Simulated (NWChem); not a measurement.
```json
[
 {"": "A", "SMILES": "[OH][Zn][Br]", "formula": "ZnHOBr", "geometry optimised at": "PBE0/def2-SVP"},
 {"": "B", "SMILES": "O[Te]Br", "formula": "HTeOBr", "geometry optimised at": "PBE0/def2-SVP"},
 {"": "C", "SMILES": "[Ca]([OH])[Br]", "formula": "CaHOBr", "geometry optimised at": "PBE0/def2-SVP"},
 {"": "D", "SMILES": "O[Se]Br", "formula": "HSeOBr", "geometry optimised at": "PBE0/def2-SVP"}
]
```

Rank by lowest singlet excitation energy, lowest first, as NWChem gives it at PBE/def2-SVPD, TDA; def2 core potentials past Kr. Flexible species stand in one conformer each, which need not be the lowest.

B (2.29 eV), D (2.63 eV), C (3.77 eV), A (4.71 eV)
